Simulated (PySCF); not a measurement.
# Ionisation energy of U⁵⁴⁺ by level of theory

U⁵⁴⁺ [Kr] 4d2 (3F) → U⁵⁵⁺ [Kr] 4d1 (2D), as a difference of total energies. All numbers are calculated (PySCF 2.14, the spin-free X2C one-electron Hamiltonian (Gaussian nucleus), in an even-tempered Gaussian basis (18 s from 7.7 bohr⁻², ratio 2.5; 14 p from 10 bohr⁻², ratio 2.5; 8 d from 10 bohr⁻², ratio 2.5; 4 f from 41 bohr⁻², ratio 2.7; 3 g from 61 bohr⁻², ratio 2.7)). Correlated levels: outer shells: [Ar] 3d10 frozen; virtual orbitals above 40 to 60 times the deepest correlated orbital energy dropped. The calculations carry no spin-orbit coupling.

```tsv
method	ionisation energy (eV)
UHF	3195.7
M06-2X	3197.6
B2PLYP	3196.8
MP2 (outer shells)	3195.3
SCS-MP2 (outer shells)	3195.3
```

Spin-orbit coupling is strong in these open shells (close to jj coupling). The scalar numbers leave it out and a first-order estimate fails, so it can dominate the gap to the real levels.

Breit and QED terms and the two-electron picture change are absent.

For comparison: 3228 ± 5 eV (theoretical estimate listed by NIST; NIST Atomic Spectra Database, ionization energies).
